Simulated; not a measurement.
# Reading a saddle point

A first-order saddle point of CH11NOSi, closed shell, PBE0-D4/def2-TZVP, with one imaginary mode of 1185i cm⁻¹:

```csv
atom,x (Å),y (Å),z (Å)
Si1,-0.7565,0.4033,-1.0516
C2,0.6129,-1.4563,-0.1460
H3,-1.4734,1.5936,-1.6565
H4,-1.8710,-0.2653,-0.3459
H5,-0.1272,-0.1931,-2.2494
H6,0.1217,1.0025,1.0723
N7,0.3142,1.4533,0.0331
H8,0.1484,-0.6808,1.0335
O9,0.0053,-0.0147,1.9846
H10,0.9883,-2.1099,0.6567
H11,-0.0126,-2.0995,-0.7713
H12,1.5018,-1.1908,-0.7308
H13,1.3008,1.2985,-0.1486
H14,0.1072,2.4432,-0.0453
H15,-0.8598,-0.1840,2.3651
```

Program: an electronic-structure code. Basis: def2-TZVPP and def2-QZVPP. Cores are frozen in the correlated methods. Extrapolation: Hartree–Fock as exp(−7.88 √X), correlation as X^−2.97.

(1) Which contacts change along the imaginary mode, and what lies on either side? (A judgement: the text doesn't fix the answer.)

(2) Which side is lower, and how far does the saddle lie above each? (Judge from chemistry; the value comes from the calculation.)

T1 diagnostic: at most 0.011.

Answers

(1) By the calculation: The step is CH₆Si ([CH3][SiH3]) + H₂O + NH₃ → SiNH₅ ([NH2][SiH3]) + CH₄ + H₂O, with the molecules in contact on both sides. Shortening one way: Si1–N7, C2–H8, H6–O9; lengthening the same way: Si1–C2, H6–N7, H8–O9.
```json
{"pair": "Si1–N7", "one side (Å)": "4.24", "saddle (Å)": "1.85", "other side (Å)": "1.74"}
{"pair": "C2–H8", "one side (Å)": "3.83", "saddle (Å)": "1.49", "other side (Å)": "1.09"}
{"pair": "H6–O9", "one side (Å)": "3.52", "saddle (Å)": "1.37", "other side (Å)": "0.97"}
{"pair": "Si1–C2", "one side (Å)": "1.86", "saddle (Å)": "2.48", "other side (Å)": "4.29"}
{"pair": "H6–N7", "one side (Å)": "1.01", "saddle (Å)": "1.15", "other side (Å)": "1.99"}
{"pair": "H8–O9", "one side (Å)": "0.98", "saddle (Å)": "1.17", "other side (Å)": "2.60"}
```

(2) Computed: The side with Si1–N7, C2–H8, H6–O9 short is lower by 36.8 kJ/mol; the saddle lies 274.3 kJ/mol above it and 237.5 kJ/mol above the other (CCSD(T) at an estimated basis limit (MP2 extrapolated from triple and quadruple zeta, plus CCSD(T) − MP2 in triple zeta); electronic energies).

Labels in which every atom is bracketed show which atoms are joined, not bond orders.

For scale, one of the runs: CCSD(T)/def2-TZVPP, 289 basis functions, launched by `dft run in.yaml --threads 8 --pin off --events-out ev --progress --plain --max-ram 19148MiB`. Hardware: 8 CPU threads of an Arm Neoverse V2, shared host. Wall time 100 s; peak host memory 9.2 GiB.
